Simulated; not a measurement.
Relative stability

Two isomers of CH4BOSi (charge -1), singlet, relaxed at PBE0-D4/def2-TZVPD (vibrations not checked).

A:

O1  (2.798, 0.263, -0.090)
C2  (1.733, -0.188, -0.334)
B3  (0.438, -0.704, -0.605)
Si4  (-0.977, 0.274, 0.316)
H5  (-0.466, 1.410, 1.161)
H6  (-2.042, 0.933, -0.538)
H7  (0.293, -1.648, -1.335)
H8  (-1.852, -0.504, 1.280)
(Å)

B:

B1  (-0.385, 0.901, -0.207)
C2  (0.496, 0.493, 0.898)
O3  (1.190, 0.144, 1.758)
Si4  (-0.398, -1.103, -0.991)
H5  (-1.492, 1.193, 0.178)
H6  (0.172, 1.638, -0.984)
H7  (1.112, -1.391, -0.957)
H8  (-0.695, -1.875, 0.305)
(Å)

Basis: def2-TZVPPD; cores frozen in the correlated methods. B3LYP uses VWN-RPA correlation.

Problem. Which structure is lower at CCSD(T), and by how much? (Judge from chemistry; the value comes from the calculation.)

Solution. By the calculation: A, by 0.498 eV (electronic energy, against the other). By their contacts, A is CH₄BOSi ([O][C][BH][SiH3]), total charge -1 and B is CH₄BOSi ([O][C][BH2][SiH2]), total charge -1.

All methods give the same order:

```tsv
method	E(B) − E(A) (eV)
PBE-D4	0.328
r2SCAN-D4	0.427
PBE0-D4	0.430
B3LYP-D4	0.458
wB97M-V	0.493
HF	0.759
MP2	0.515
CCSD	0.554
CCSD(T)	0.498
```

T1 diagnostic: at most 0.019.

Labels in which every atom is bracketed show which atoms are joined, not bond orders.

Timing: 12 timed runs behind this (inputs of 8 atoms) took 2.5 s to 1.9 min of wall time each (median 4.5 s), on 2 threads of Arm Neoverse V1 or Arm Neoverse V2. Among them: PBE-D4/def2-TZVPPD (2 runs), 2.5 to 3.7 s each; CCSD(T)/def2-TZVPPD (2 runs), 1.8 to 1.9 min each. This isn't a like-for-like benchmark. The hosts were shared, so the times are rough. The program was a development build.
